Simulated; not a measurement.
Correlation energies from several functionals, in hartree. Species: Sr+ [Kr] 5s1; Rg [Rn] 5f14 6d10 7s1; Pd [Kr] 4d10; As3+ [Ar] 3d10 4s2. Calculated with a radial shooting solver on a logarithmic mesh with Libxc functionals: non-relativistic Kohn-Sham, LDA (Slater exchange, Perdew-Wang correlation), spin-polarised, spherical densities, point nucleus. Every spin shell is full or empty, so the densities are truly spherical. Functionals are evaluated on that one density, not self-consistently.

functional	Sr+	Rg	Pd	As3+
PW92	-3.4028	-12.087	-4.3410	-2.8163
VWN5	-3.4181	-12.133	-4.3601	-2.8296
PZ	-3.4007	-12.103	-4.3389	-2.8131
PBE	-1.8242	-7.3482	-2.4128	-1.4757
LYP	-1.8092	-6.1987	-2.3160	-1.4967
P86	-2.0791	-8.2103	-2.7336	-1.6802
AM05	-3.1474	-11.469	-4.0369	-2.5985
OP (B88)	-1.7461	-6.1185	-2.2470	-1.4461
TPSS	-1.8258	-7.3415	-2.4146	-1.4798
revTPSS	-1.8523	-7.3920	-2.4454	-1.5011
SCAN	-1.8276	-7.4040	-2.4197	-1.4893

Time and hardware: 4 timed runs behind this took 0.22 to 0.48 s of wall time each, on one thread (processor not recorded).
